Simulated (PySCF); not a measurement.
Bonds: W1-Sb2 2.779 Å, W1-C6 2.007 Å, W1-C8 2.063 Å, W1-C10 2.062 Å, W1-C12 2.062 Å, W1-C14 2.062 Å, C6-O7 1.148 Å, C8-O9 1.145 Å, C10-O11 1.145 Å, C12-O13 1.145 Å, C14-O15 1.145 Å. Sb2 carries H3, H4, H5.

PySCF 2.14 calculation with structure optimised with PBE0-D3(BJ)/def2-SVP and NMR shieldings at KT2/pcSseg-1 (def2-TZVP on Sb, def2-TZVP on W)/GIAO; averaged over atoms made equivalent by symmetry, fast rotation or ring inversion, no solvent model, scalar relativity only through the core potential, one computed conformer.

References, each an isolated molecule treated in the same way: ¹³C (σ = 183.22 ppm), ¹H (σ = 31.18 ppm) against TMS; ¹⁷O (σ = 330.66 ppm) vs H2O.

| atoms | nucleus | count | δ (ppm) |
| --- | --- | --- | --- |
| H3/H4/H5 | ¹H | 3 | 4.78 |
| C6 | ¹³C | 1 | ? |
| C8/C10/C12/C14 | ¹³C | 4 | ? |
| O9/O11/O13/O15 | ¹⁷O | 4 | 391.7 |
| O7 | ¹⁷O | 1 | 398.0 |

Q: Estimate the values marked ?.

A: 
- C6: 197.2 ppm, carbon bonded to O, W
- C8/C10/C12/C14: 191.8 ppm, carbon bonded to O, W

Sb, W is described by an effective core potential, so it has no shielding of its own here; spin–orbit effects on the atoms bonded to it, which can be large, are absent, and the values of these neighbours are rough. Shifts are as computed, not scaled to solution data. Of 1309 compounds with measured shifts, 239 miss one by over three times the rms of a fit or turn the order of signals round; such compounds aren't used in these exercises. Unscaled 17O shifts of doubly bonded oxygen tend to come out too high, by tens of ppm or more. Experimental scales use liquid or dissolved standards, which lie at an offset from isolated H2O (liquid H2O: subtract about 36 ppm).

The PySCF run behind this (15 atoms in its input) took 3.3 min (wall time) on one thread of Arm Neoverse N1, with a peak memory of 1.2 GiB. The host was shared with other jobs, which can slow a run.
